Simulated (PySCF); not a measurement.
# HOMO energy and vertical ionisation energy

ωB97X-D3(BJ)/ma-def2-TZVP single points (PySCF) on relaxed neutral molecules. The ionisation energy is the difference of two SCF energies at the neutral's structure.

| molecule | −ε(HOMO) / eV | vertical ionisation energy / eV |
| --- | --- | --- |
| chloroprene, `C=CC(=C)Cl` (C4H5Cl) | 9.30 | 9.14 |
| 1-chloro-2,5-difluorobenzene, `Fc1ccc(F)c(Cl)c1` (C6H3ClF2) | 9.47 | 9.28 |
| `FC(F)=CCl` (C2HClF2) | 9.85 | 9.97 |
| `C=CCCl` (C3H5Cl) | 10.34 | ? |
| propargyl chloride, `C#CCCl` (C3H3Cl) | 10.61 | 10.68 |
| 1-chloropropane, `CCCCl` (C3H7Cl) | 10.86 | 11.01 |
| chlorofluoromethane, `FCCl` (CH2ClF) | 11.44 | 11.80 |
| `CC(F)(F)Cl` (C2H3ClF2) | 11.91 | 12.13 |

Task: Fit a straight line to the complete rows and predict the ionisation energy of `C=CCCl` (C3H5Cl).

Result: IE = -1.730 + 1.173·(−ε) (7 points, rms 0.09 eV, correlation 0.996). At 10.34 this gives 10.40 eV; the calculation itself gave 10.29 eV, so the fit is off by 0.11.

(allyl chloride) Hardware: 1 thread of Arm Neoverse V1, shared with other jobs. Command: `OMP_NUM_THREADS=1 python redox_run.py task.json out`. Structures, frequencies and single points: 9.1 min.
